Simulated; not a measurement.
Calculated with an electronic-structure code (gas phase, PBE0-D4/def2-TZVP geometries, no zero-point term in ΔE). CCSD(T)/CBS is the MP2 limit (def2-TZVPP, def2-QZVPP) plus CCSD(T) − MP2 in def2-TZVPP, frozen cores. This one scheme is used for every species. DFT in def2-TZVPP. For V outer-core shells are correlated without core-valence functions, which leaves a few kJ/mol of doubt a bond. Scalar relativity is left out up to krypton. One conformer a species, not always the lowest.

Consider the ligand exchange at a V–N bond: `C[N](C)[V](=[NH])([NH2])[NH2]` + H–F → `[NH]=[V]([NH2])([NH2])[F]` + `CNC`.

`C[N](C)[V](=[NH])([NH2])[NH2]`:

```xyz
18

C    -0.515    1.768   -0.025
N     0.312    0.657   -0.434
C     1.451    1.059   -1.215
V    -0.100   -0.957    0.311
N     1.075   -1.996   -0.122
N    -1.823   -1.345   -0.300
N    -0.166   -0.969    2.153
H    -0.880    2.323   -0.900
H     0.040    2.470    0.612
H    -1.390    1.418    0.528
H     2.054    0.190   -1.468
H     2.077    1.775   -0.664
H     1.131    1.553   -2.143
H     1.450   -2.837   -0.544
H    -2.307   -2.175    0.014
H    -2.112   -1.121   -1.242
H    -0.781   -0.366    2.682
H     0.484   -1.447    2.757
```

H–F:

Cartesian coordinates in Å:
```
F 0.435 -0.137 0.059
H -0.435 0.137 -0.059
```

`[NH]=[V]([NH2])([NH2])[F]`:

```xyz
10

N    -1.183    1.083   -0.545
V    -0.015    0.366    0.297
N     1.389    0.196   -0.859
N    -0.703   -1.248    0.809
F     0.515    1.244    1.723
H    -1.873    1.775   -0.808
H     2.229   -0.309   -0.611
H     1.387    0.453   -1.833
H    -0.140   -1.946    1.276
H    -1.606   -1.613    0.553
```

`CNC`:

```xyz
10

C     0.550   -0.844    0.668
N    -0.639   -0.307    0.047
C    -0.422    0.992   -0.546
H     0.352   -1.847    1.049
H     0.830   -0.216    1.520
H     1.424   -0.894   -0.004
H    -0.979   -0.952   -0.655
H    -0.195    1.718    0.241
H    -1.330    1.328   -1.050
H     0.409    1.022   -1.271
```

Task: Is it downhill or uphill in electronic energy at CCSD(T)/CBS, and by how much? (Estimate.)

Result: The calculation gave: Downhill: ΔE = -12.9 kcal/mol.

Task: What do these levels give: revPBE-D4, PBE0-D4, r2SCANh-D4, CAM-B3LYP-D4, MP2/def2-SVP, CCSD(T)/def2-TZVPP? (Best estimate.)

Result: Computed: revPBE-D4 -17.5, PBE0-D4 -18.1, r2SCANh-D4 -19.2, CAM-B3LYP-D4 -20.7, MP2/def2-SVP -17.0, CCSD(T)/def2-TZVPP -14.1 kcal/mol.

Largest T1 diagnostic among the species: 0.031, so the coupled-cluster value is less sure than usual.

The D4 term adds +4.1 kcal/mol with B3LYP and +2.5 kcal/mol with PBE0; it sums over pairs of atoms, weighted by their polarisabilities, and B3LYP, whose exchange is more repulsive, gets the larger term. Leaving LDA and LC-ωPBE aside and taking each functional with its dispersion term where it has one, the values, not all of them listed here, spread over 4.5 kcal/mol, from ωB97X-V to PBE-QIDH. LDA lies +4.1 kcal/mol from PBE without D4. At CCSD(T), def2-SVP lies −4.6 kcal/mol from the extrapolated value and def2-TZVPP −1.2 kcal/mol.

B3LYP here is the variant with VWN-RPA as its local correlation; programs differ in this.

Wall-clock times of runs on species here (2 to 18 atoms): CCSD(T)/def2-QZVPP single point, 0.75 s on 2 threads; revPBE-D4/def2-TZVPP single point (4 runs), 0.15 to 2.9 s each on 2 to 4 threads, plus one NVIDIA H100 GPU for one of the runs; PBE-D4/def2-TZVPP single point (4 runs), 0.2 to 3.5 s each on 2 to 4 threads, plus one NVIDIA H100 GPU for one of the runs; LC-wPBE/def2-TZVPP single point, 3.4 s on 4 threads; MP2/def2-QZVPP single point (3 runs), 8 to 37 s each on 2 to 4 threads, plus one NVIDIA H100 GPU for one of the runs; PBE0-D4/def2-TZVP vibrational analysis (3 runs), 1.2 s to 2.7 min each on 2 to 4 threads. The processor was Arm Neoverse V1 (where recorded). Some hosts and some GPUs were shared, so the times are rough. The program was a development build.
